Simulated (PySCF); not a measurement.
Identify the unknown among the candidates.

All candidates are C4H13FSi3.

- 13C NMR: chemical shifts (computed TMS as zero) by class: 168.1 (1 C), 106.7 (1 C), -5.9 (1 C), -9.4 (1 C) ppm [GIAO PBE0/pcSseg-1]
- 1H NMR: chemical shifts (computed TMS as zero) by class: 7.00 (1 H), 4.58 (2 H), 4.28 (2 H), 3.95 (2 H), 0.28 (3 H), 0.14 (3 H) ppm [GIAO PBE0/pcSseg-1]
- Rotational structure: rotational constants A, B, C: 1.366, 0.673, 0.594 GHz [GFN2-xTB]
- Dipole: 0.61 D [PBE0/pcSseg-1]
- NMR, other nuclei: isotropic shieldings of nuclei other than C and H, by class: 218 (1 F), 407 (1 Si), 427 (1 Si), 432 (1 Si) ppm [GIAO PBE0/pcSseg-1]

The electronic properties come from PySCF, for the isolated species, density fitting. Levels stand in brackets. One conformer (not necessarily the lowest) at the GFN2-xTB geometry, without solvent, vibrations or thermal averaging. NMR classes are plain means over equivalent atoms (diastereotopic ones count apart unless rotation or inversion swaps them), as if these changed places fast.

**Question.** Which candidate is it?
A. `C[Si@@H]1C[Si@H](C[SiH3])[C@H]1F`
B. `F[C@H]1C[C@@H]([SiH]([SiH3])[SiH3])C1`
C. `C[SiH2][SiH2]/C(=C/F)[SiH2]C`

**Answer.** C. It is `C[SiH2][SiH2]/C(=C/F)[SiH2]C`. Numbering: `[CH3:1][SiH2:2][SiH2:3]/[C:4](=[CH:5]/[F:6])[SiH2:7][CH3:8]`. Its formula, C4H13FSi3, gives 1 degree of unsaturation: 0 rings and 1 π bond in the structure found. 4 carbons fall into 4 classes; from least to most shielded: vinylic C–F carbon [C5] (168.1 ppm), fully substituted alkene carbon [C4] (106.7 ppm), Si-methyl carbon [C8] (-5.9 ppm), Si-methyl carbon [C1] (-9.4 ppm). Hydrogen classes from least to most shielded: 1 H on a vinylic C–F carbon, C5 (7.00 ppm), 2 H on an SiH2 silicon, Si7 (4.58 ppm, a mean of values up to 0.7 ppm apart in this geometry), 2 H on an SiH2 silicon, Si3 (4.28 ppm), 2 H on an SiH2 silicon, Si2 (3.95 ppm), 3 H on an Si-methyl carbon, C8 (0.28 ppm), 3 H on an Si-methyl carbon, C1 (0.14 ppm). The other shieldings belong to: 218 ppm, vinyl fluorine [F6]; 407 ppm, SiH2 silicon [Si7]; 427 ppm, SiH2 silicon [Si3]; 432 ppm, SiH2 silicon [Si2]. The optimised geometry has point group C1 and is an asymmetric top.

The others, at the same levels:
- `F[C@H]1C[C@@H]([SiH]([SiH3])[SiH3])C1` fails: it has 3 carbon classes against 4; its computed 13C shifts are 88.4 (1 C), 39.3 (2 C), 8.5 (1 C) ppm, 1H shifts are 5.20 (1 H), 3.86 (1 H), 3.47 (6 H), 2.66 (2 H), 2.19 (2 H), 1.15 (1 H) ppm and rotational constant A is 1.476 GHz (against 1.366 GHz).
- `C[Si@@H]1C[Si@H](C[SiH3])[C@H]1F` fails: its computed 13C shifts are 97.0 (1 C), -0.6 (1 C), -2.0 (1 C), -7.2 (1 C) ppm, 1H shifts are 5.47 (1 H), 5.12 (1 H), 5.08 (1 H), 4.05 (3 H), 0.88 (1 H), 0.28 (3 H), 0.02 (1 H), 0.00 (1 H), -0.17 (1 H) ppm and rotational constant A is 1.740 GHz (against 1.366 GHz).

Each candidate is one conformer, not necessarily the lowest. The conformers computed, where there is a choice (atom-mapped SMILES and torsion angles):
- `[CH3:1][SiH2:2][SiH2:3]/[C:4](=[CH:5]/[F:6])[SiH2:7][CH3:8]`: C1–Si2–Si3–C4 23°, Si2–Si3–C4–C5 -103°, Si3–C4–Si7–C8 76°
- `[F:1][C@H:2]1[CH2:3][C@@H:4]([SiH:5]([SiH3:6])[SiH3:7])[CH2:8]1`: C3–C4–Si5–Si6 -63°
- `[CH3:1][Si@@H:2]1[CH2:3][Si@H:4]([CH2:5][SiH3:6])[C@H:7]1[F:8]`: C3–Si4–C5–Si6 -166°

Time and hardware: 3 timed runs behind this (PBE0/pcSseg-1 NMR shielding; inputs of 21 atoms) took 63 s to 2 min of wall time each, on one thread of various Arm Neoverse and Intel Xeon processors. The hosts were shared with other jobs.
